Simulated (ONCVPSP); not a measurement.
Building the ONCV potential for Np (Z = 93) (PBEsol, scalar-relativistic).

ONCVPSP 4.0.1 input, shortened (lines: element, Z, core and valence counts, functional; n l f; lmax; l rc ep ncon nbas qcut; lloc lpopt rc5 dvloc0; l nproj debl; icmod fcfact rcfact), PBEsol, scalar-relativistic:

```
  Np 93.00   15    3  -116133      upf
    1    0    2.00
    2    0    2.00
    2    1    6.00
    3    0    2.00
    3    1    6.00
    3    2   10.00
    4    0    2.00
    4    1    6.00
    4    2   10.00
    4    3   14.00
    5    0    2.00
    5    1    6.00
    5    2   10.00
    6    0    2.00
    6    1    6.00
    5    3    4.00
    6    2    1.50
    7    0    1.50
    3
    0    3.50    0.00    4    8    1.80
    1    4.05    0.03    4    9    2.10
    2    4.00    0.00    4    9    3.10
    3    1.85    0.00    3    7   10.40
    4    5    1.30    0.00
    0    2    1.10
    1    2    0.80
    2    3    3.60
    3    2    0.90
    0    0.00    0.00
```

In the p channel the program set the typed energies aside and used 0.050, 0.850 Ha.

Poles of the logarithmic derivatives, all-electron (AE) and pseudo (PS). Narrow ghost or core levels that the grid stepped over were put in at their known energies. s: poles at -1.8, 0.5, 3.2 (AE) and -0.5, 0.5, 2.8 (PS) Ha. p: poles at -0.9, 0.6, 2.7 (AE) and 0.6, 2.5, 5.0 (PS) Ha. d: poles at 0.1, 1.5, 3.7 (AE) and 0.1, 2.0, 3.7 (PS) Ha. f: poles at 0.4 (AE) and 0.4 (PS) Ha. Test radii: s 3.55, p 4.12, d 4.07, f 1.88 bohr.

* Cutoffs needed: 38 Ha and 43 Ha (the cutoffs (Ha) at which the residual kinetic energy of the hardest occupied pseudo-wave falls to 1 and 0.1 mHa per electron)
* Ghost test: ghosts flagged at negative energy: s at -226.0 eV, s at -12.8 eV, p at -153.9 eV (a further GHOST(-) flag falls on a real empty level of the atom); GHOST(+) flagged for p at 20.6 eV, d at 53.7 eV, d at 197.2 eV; a true bound ghost makes a file unfit for plane-wave use
* Configuration tests: 1 of 4 tests not solved or not reliable

Cost: the ONCVPSP run behind this needed 8.9 s of wall time on one thread (processor not recorded).
